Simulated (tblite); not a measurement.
Species: C3H10Ge2Si.
Atom-mapped SMILES: `[CH:1]#[C:2][Ge@@H:3]([CH3:4])[GeH2:5][SiH3:6]` (hydrogens: H7 on C1; H8 on Ge3; H9, H10, H11 on C4; H12, H13 on Ge5; H14, H15, H16 on Si6)

Computed with GFN2-xTB (tblite), gas phase: L-BFGS steps from a force-field or distance-geometry start until the largest atomic force falls under 0.01 eV/Å.

At the end of the run (lengths in Å): Ge5–Si6 2.348, Ge3–C4 1.978, C4–H10 1.087, Ge3–Ge5 2.415, Ge5–H12 1.517, Ge3–H8 1.525, Si6–H15 1.464, Ge3–Ge5–Si6 121.7°, C4–Ge3–Ge5 114.0°, C2–Ge3–Ge5 110.8°, C1–C2–Ge3 177.0°, C2–Ge3–Ge5–Si6 111°, H9–C4–Ge3–C2 64°, H8–Ge3–C4–H9 175°.

Question: These geometries were met on the way; a selection of coordinates is given. Order them by energy above the end point, lowest first.
A. Ge5–Si6 2.292, Ge3–C4 1.924, C4–H10 1.127, Ge3–Ge5 2.380, Ge5–H12 1.551, Ge3–H8 1.551, Si6–H15 1.487, Ge3–Ge5–Si6 107.7°, C4–Ge3–Ge5 107.5°, C2–Ge3–Ge5 111.3°, C1–C2–Ge3 178.9°, C2–Ge3–Ge5–Si6 115°, H9–C4–Ge3–C2 37°, H8–Ge3–C4–H9 157°
B. Ge5–Si6 2.344, Ge3–C4 1.981, C4–H10 1.086, Ge3–Ge5 2.413, Ge5–H12 1.512, Ge3–H8 1.525, Si6–H15 1.467, Ge3–Ge5–Si6 115.1°, C4–Ge3–Ge5 114.2°, C2–Ge3–Ge5 113.9°, C1–C2–Ge3 176.4°, C2–Ge3–Ge5–Si6 113°, H9–C4–Ge3–C2 42°, H8–Ge3–C4–H9 153°
C. Ge5–Si6 2.346, Ge3–C4 1.980, C4–H10 1.089, Ge3–Ge5 2.415, Ge5–H12 1.509, Ge3–H8 1.526, Si6–H15 1.467, Ge3–Ge5–Si6 111.0°, C4–Ge3–Ge5 110.5°, C2–Ge3–Ge5 114.1°, C1–C2–Ge3 174.7°, C2–Ge3–Ge5–Si6 113°, H9–C4–Ge3–C2 41°, H8–Ge3–C4–H9 153°
D. Ge5–Si6 2.317, Ge3–C4 1.965, C4–H10 1.091, Ge3–Ge5 2.387, Ge5–H12 1.515, Ge3–H8 1.531, Si6–H15 1.464, Ge3–Ge5–Si6 107.5°, C4–Ge3–Ge5 107.3°, C2–Ge3–Ge5 112.1°, C1–C2–Ge3 178.6°, C2–Ge3–Ge5–Si6 116°, H9–C4–Ge3–C2 37°, H8–Ge3–C4–H9 156°
E. Ge5–Si6 2.318, Ge3–C4 1.968, C4–H10 1.090, Ge3–Ge5 2.388, Ge5–H12 1.498, Ge3–H8 1.519, Si6–H15 1.465, Ge3–Ge5–Si6 109.8°, C4–Ge3–Ge5 109.1°, C2–Ge3–Ge5 114.6°, C1–C2–Ge3 173.5°, C2–Ge3–Ge5–Si6 113°, H9–C4–Ge3–C2 40°, H8–Ge3–C4–H9 154°

Answer: B (0.030 eV), C (0.050 eV), E (0.087 eV), D (0.153 eV), A (0.269 eV).

| step | E above end (eV) | rms distance from the end, all atoms (Å) | largest force (eV/Å) | rms shift of all bonds from the end (Å) |
| --- | --- | --- | --- | --- |
| 27 | 0.030 | 0.249 | 0.076 | 0.002 |
| 16 | 0.050 | 0.293 | 0.178 | 0.002 |
| 7 | 0.087 | 0.319 | 0.221 | 0.013 |
| 4 | 0.153 | 0.331 | 0.378 | 0.012 |
| 0 | 0.269 | 0.338 | 1.436 | 0.029 |

Rows stand in the order of the answer.

The GFN2-xTB geometry optimisation behind this (16 atoms in its input) took 0.72 s of wall time on one thread of Arm Neoverse V2, with a peak memory of 0.18 GiB. The host was shared, so the time is rough.
